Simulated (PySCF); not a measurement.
Bonding in `C=C[P@](C)(=S)C1CCCC1`

Species: C8H15PS.
Atom-mapped SMILES: `[CH2:1]=[CH:2][P@:3]([CH3:4])(=[S:5])[CH:6]1[CH2:7][CH2:8][CH2:9][CH2:10]1` (hydrogens: H11, H12 on C1; H13 on C2; H14, H15, H16 on C4; H17 on C6; H18, H19 on C7; H20, H21 on C8; H22, H23 on C9; H24, H25 on C10)

Geometry (PBE0-D3(BJ)/def2-SVP, Å), atoms numbered from 1 in this order:
```xyz
25
C8H15PS angstrom
C     -3.0580    1.4704   -0.3007
C     -2.3246    0.4326   -0.7021
P     -1.1697   -0.3977    0.4235
C     -1.6562   -2.1508    0.3396
S     -1.1392    0.3322    2.2388
C      0.4449   -0.3074   -0.4494
C      0.8716    1.1599   -0.6712
C      2.3691    1.1746   -0.3720
C      2.4871    0.1967    0.7910
C      1.5778   -0.9631    0.3820
H     -3.7516    1.9816   -0.9750
H     -2.9709    1.8284    0.7323
H     -2.3867    0.0478   -1.7279
H     -2.6380   -2.2541    0.8217
H     -1.7094   -2.5029   -0.7017
H     -0.9243   -2.7501    0.8987
H      0.3091   -0.8315   -1.4104
H      0.6127    1.5238   -1.6760
H      0.3527    1.8055    0.0580
H      2.7475    2.1817   -0.1401
H      2.9377    0.8011   -1.2417
H      2.0822    0.6626    1.7038
H      3.5189   -0.1222    1.0023
H      1.2019   -1.5109    1.2601
H      2.1237   -1.6835   -0.2475
```

Bond orders from the PBE0/pcSseg-1 density (PySCF). One conformer (not necessarily the lowest) at the PBE0-D3(BJ)/def2-SVP geometry, without solvent, vibrations or thermal averaging.

Q: How far do the computed orders between heavy atoms stray from the drawn ones?

A: The largest departure is 0.308, at P3–S5 (drawn double, 1.692). Drawn single, order below 0.88: C2–P3 (0.876) and P3–C6 (0.875). Drawn double or triple, more than 0.30 short of the drawn order: P3–S5 (1.692).

Q: Give the Mayer order of every bond between heavy atoms, beside its length.

A: 
```csv
bond,drawn as,length (Å),Mayer order
C1–C2,double,1.333,1.968
C2–P3,single,1.814,0.876
P3–C4,single,1.821,0.969
P3–S5,double,1.957,1.692
P3–C6,single,1.838,0.875
C6–C7,single,1.544,0.986
C7–C8,single,1.527,1.038
C8–C9,single,1.524,1.027
C9–C10,single,1.529,1.036
C10–C6,single,1.551,0.993
```

By pair of heavy elements: C–C: lowest C6–C7 (0.986, 1.544 Å), highest C1–C2 (1.968, 1.333 Å). C–P: lowest P3–C6 and C2–P3 (0.875, 1.838 Å), highest P3–C4 (0.969, 1.821 Å); in 1 of the 3 pairs the longer bond (by over 0.003 Å) has the higher order (by 0.02 or more). Bonds named together lie within 0.004.

Q: And the bonds to hydrogen?

A: C–H: 0.92 to 0.96 (15 bonds).

Q: Sum the orders of all bonds at each heavy atom with more than one neighbour and set the sums beside the valence in the SMILES.

A: C1 3.844 (drawn 4), C2 3.770 (drawn 4), P3 4.412 (drawn 5), C4 3.785 (drawn 4), C6 3.772 (drawn 4), C7 3.907 (drawn 4), C8 3.973 (drawn 4), C9 3.958 (drawn 4), C10 3.918 (drawn 4). Orders between atoms that aren't bonded are not in these sums.

The Mayer order sums products of elements of PS (density times overlap matrix) between the two atoms' basis functions, so it depends on the basis set.

The PBE0/pcSseg-1 NMR shielding run behind this (25 atoms in its input) needed 76 s of wall time on one thread of Arm Neoverse V1, with a peak memory of 1.2 GiB. The host was shared with other jobs, which can slow a run.
